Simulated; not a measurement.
A set of 12 reactions (silylene extrusion), with CCSD(T)/CBS values in kJ/mol:

| reaction | ΔE |
| --- | --- |
| `C[SiH2][NH][ZnH]` → `[SiH2]` + `C[NH][ZnH]` | 395.0 |
| `S[SiH](Cl)Cl` → `Cl[Si]Cl` + H₂S | 205.9 |
| `NC[SiH2]O` → CH₃NH₂ + `O[SiH]` | 180.6 |
| `[SiH3]C(Cl)Br` → `ClCBr` + `[SiH2]` | 231.1 |
| `O[Si@@H](Cl)N[Si@@H](O)Cl` → `N[SiH](O)Cl` + `O[Si]Cl` | 215.4 |
| `CC[SiH](Cl)OC` → `CCCl` + `CO[SiH]` | 352.3 |
| `CSC(O)[SiH3]` → `CSCO` + `[SiH2]` | 208.2 |
| `C[SiH](S)[SiH2][AlH2]` → `[AlH2][SiH3]` + `C[Si]S` | 223.1 |
| `F/C(S)=C\[SiH3]` → `C=C(F)S` + `[SiH2]` | 246.9 |
| `N[SiH](F)[Si](N)(O)O` → `N[Si]F` + `N[SiH](O)O` | 118.1 |
| `O[SiH2]C[SiH](O)O` → `C[SiH2]O` + `O[Si]O` | 155.8 |
| `O[SiH]1C=C1[SiH3]` → `O[SiH]1C=C1` + `[SiH2]` | 253.4 |

Calculated with an electronic-structure code (gas phase, PBE0-D4/def2-TZVP geometries, no zero-point term in ΔE). CCSD(T)/CBS is the MP2 limit (def2-TZVPP, def2-QZVPP) plus CCSD(T) − MP2 in def2-TZVPP, frozen cores. This one scheme is used for every species. DFT in def2-TZVPP. B3LYP here is the variant with VWN-RPA as its local correlation; programs differ in this. For Br outer-core shells are correlated without core-valence functions, which leaves a few kJ/mol of doubt a bond. Scalar relativity is left out up to krypton. Each species was taken in one conformer, which may not be the lowest. Close contacts that the SMILES don't draw, and that count in the energies: Al···S 2.52 Å in `C[SiH](S)[SiH2][AlH2]`.

Question: Give the mean, mean absolute and largest difference (level minus CCSD(T)/CBS, kJ/mol) for: r2SCAN-D4, PBE0-D4, B3LYP-D4, ωB97X-V, PBE, B3LYP, HF/def2-TZVPP, MP2/def2-TZVPP, SCS-MP2/def2-TZVPP, CCSD/def2-TZVPP, CCSD(T)/def2-TZVPP, HF/def2-QZVPP, MP2/def2-QZVPP, HF/CBS(def2). (An estimate is asked.)

Answer: The calculation gave: 
| level | mean | mean absolute | largest |
| --- | --- | --- | --- |
| r2SCAN-D4 | 16.0 | 16.0 | 21.9 |
| PBE0-D4 | 9.3 | 9.3 | 22.2 |
| B3LYP-D4 | -8.5 | 8.5 | -15.1 |
| ωB97X-V | 7.7 | 7.7 | 11.0 |
| PBE | -14.3 | 14.3 | -34.3 |
| B3LYP | -26.5 | 26.5 | -39.0 |
| HF/def2-TZVPP | -20.3 | 20.3 | -49.2 |
| MP2/def2-TZVPP | 12.3 | 12.3 | 16.8 |
| SCS-MP2/def2-TZVPP | -0.5 | 2.3 | -7.0 |
| CCSD/def2-TZVPP | -10.0 | 10.0 | -14.8 |
| CCSD(T)/def2-TZVPP | -6.4 | 6.4 | -8.9 |
| HF/def2-QZVPP | -20.1 | 20.1 | -50.4 |
| MP2/def2-QZVPP | 16.0 | 16.0 | 22.4 |
| HF/CBS(def2) | -20.1 | 20.1 | -50.5 |

The largest T1 diagnostic in the set is 0.016, for `O[SiH]` (customary mark 0.02).

CCSD(T)/CBS is a level of theory with its own doubt, and the functionals carry their triple-zeta basis error, so these figures describe this set and don't rank the functionals.

Wall times of runs on species here (3 to 15 atoms): PBE0-D4/def2-TZVPP single point (32 runs), 0.25 to 38 s each on 2 to 4 threads, plus one NVIDIA H100 GPU for 4 of the runs; wB97X-V/def2-TZVPP single point (32 runs), 0.45 to 15 s each on 2 to 4 threads, plus one NVIDIA H100 GPU for 4 of the runs; MP2/def2-QZVPP single point (20 runs), 3.5 to 36 s each on 2 to 4 threads, plus one NVIDIA H100 GPU for 4 of the runs; PBE0-D4/def2-TZVP vibrational analysis (25 runs), 0.9 s to 4.5 min each on 2 to 4 threads. They ran on various AMD EPYC, Arm Neoverse and Intel Xeon processors (where recorded). Some hosts and some GPUs were shared with other jobs. The program was a development build.
